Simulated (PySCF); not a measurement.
**C₆ coefficients of unlike pairs at B3LYP**

Calculated with PySCF 2.14 from the dipole response of each species, C₆(A,B) = (3/π) ∫ α_A(iu) α_B(iu) du, in atomic units, from isotropic polarisabilities. For ions this is the dispersion term alone; charge-induced terms of lower order in 1/R come first.

| species | configuration | basis | relativity | α (bohr³) | C₆ (like pair) |
| --- | --- | --- | --- | --- | --- |
| Cl²⁺ | [Ne] 3s2 3p3 (4S) | aug-cc-pCVTZ-DK (8s7p5d3f) | spin-free X2C | 5.820 | 20.71 |
| B | [He] 2s2 2p1 (2P) | aug-cc-pVQZ (6s5p4d3f2g) | none | 22.59 | 109.2 |
| Zr²⁺ | [Kr] 4d2 (3F) | aug-cc-pVTZ-DK (9s8p6d3f2g) | spin-free X2C | 12.30 | 60.36 |
| At | [Xe] 4f14 5d10 6s2 6p5 (2P) | def2-TZVPPD with the def2 core potential (60 electrons) (7s6p4d2f) | core potential | 40.71 | 501.7 |

Estimate C₆ for At with Zr²⁺.

The integral gives 171.1. The combination rule 2 C_A C_B / (C_A α_B/α_A + C_B α_A/α_B) gives 172.4 and the geometric mean 174.0.

No spin-orbit coupling is included.

The other pairs:

```tsv
pair	C₆
Zr²⁺, B	75.90
B, Cl²⁺	42.49
At, B	230.0
Zr²⁺, Cl²⁺	35.07
At, Cl²⁺	97.89
```
